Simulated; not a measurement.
The rutherfordium ion Rf98+, 6 electrons, occupied as [He] 2s2 2p2.

Calculated with a radial shooting solver on a logarithmic mesh with Libxc functionals: Dirac Kohn-Sham, BLYP, spin-unpolarised, spherical densities, finite nucleus; open shells fill j = l - 1/2 first; Fermi nuclear charge, rms radius 5.95 fm (estimated from 0.836 A^(1/3) + 0.57 fm).

Energy parts (eV):
part                       energy
total                  -528754.42
kinetic                 815478.25
electron-nucleus      -1356832.38
Hartree                  17019.72
exchange-correlation     -4420.02

Orbitals (lengths in bohr, moments of r in powers of bohr):
orbital,occ.,eigenvalue (eV),<r>
1s1/2,2,-170814.5,0.01122
2s1/2,2,-43079.35,0.04511
2p1/2,2,-42580.26,0.03554
2p3/2,0,-34904.52,0.04684
3s1/2,0,-17973.28,0.1114
3p1/2,0,-17796.72,0.1019
3p3/2,0,-15613.35,0.1196

The highest occupied level is 2p1/2 at -42580 eV. The density falls to 0.001 e/bohr^3 at r = 0.20 bohr. For comparison, the ionisation energy in NIST's Atomic Spectra Database is 42700 eV (theoretical). In exact Kohn-Sham theory the highest level is minus the ionisation energy, but local and semilocal functionals leave it too shallow, through self-interaction and a potential that decays too fast; potentials with the right tail come closer.

Beside tabulated values, note that spin-unpolarised runs miss the spin-polarisation part of the exchange energy of open shells.

Run time: the run behind this needed 0.03 s of wall time on one thread (processor not recorded).
